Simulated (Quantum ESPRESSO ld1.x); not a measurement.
Results of a calculation; reference values are marked as such.
Ac+, configuration [Rn] 7s2.

Level of theory: non-relativistic Kohn-Sham, revPBE, spin-unpolarised, spherical densities, point nucleus; relativity is left out, which matters for an element this heavy (ld1.x of Quantum ESPRESSO 7.5).

Energy parts (eV):
| part | energy |
|---|---|
| total | -645622.2 |
| kinetic | 645487.5 |
| electron-nucleus | -1531270.7 |
| Hartree | 251384.2 |
| exchange-correlation | -11223.2 |

Orbitals (lengths in bohr, moments of r in powers of bohr; r(90%) holds 90 % of the orbital's charge):
orbital	occ.	eigenvalue (eV)	<r>	<1/r>	r(90%)	<r^2>
1s	2	-93759.2	0.01699	88.45	0.0302	0.0003858
2s	2	-16141.8	0.07123	20.94	0.109	0.005942
2p	6	-15596.5	0.06009	20.98	0.0969	0.004367
3s	2	-4018.24	0.1778	8.215	0.259	0.03601
3p	6	-3753.92	0.1688	8.178	0.251	0.03292
3d	10	-3260.57	0.1465	8.124	0.226	0.02500
4s	2	-992.987	0.3822	3.690	0.544	0.1642
4p	6	-872.749	0.3824	3.611	0.551	0.1656
4d	10	-649.266	0.3805	3.454	0.562	0.1663
4f	14	-341.457	0.3719	3.199	0.577	0.1622
5s	2	-217.756	0.8024	1.679	1.13	0.7184
5p	6	-172.781	0.8411	1.588	1.20	0.7929
5d	10	-95.2749	0.9509	1.380	1.38	1.026
6s	2	-39.7982	1.788	0.7192	2.53	3.560
6p	6	-27.3778	2.003	0.6379	2.87	4.495
7s	2	-8.4100	4.332	0.2867	6.13	20.84

The highest occupied level is 7s at -8.410 eV. For comparison, the ionisation energy in NIST's Atomic Spectra Database is 11.75 eV (semi-empirical). In exact Kohn-Sham theory the highest level is minus the ionisation energy, but local and semilocal functionals leave it too shallow, through self-interaction and a potential that decays too fast; potentials with the right tail come closer. Summed over all electrons, <r^2> = 98.04 bohr^2, which gives a Langevin (diamagnetic) susceptibility term of -77.7 x 10^-6 cm^3/mol. Virial ratio -V/T = 2.00021.

Time and hardware: the calculation behind this took 0.65 s on one thread (processor not recorded).
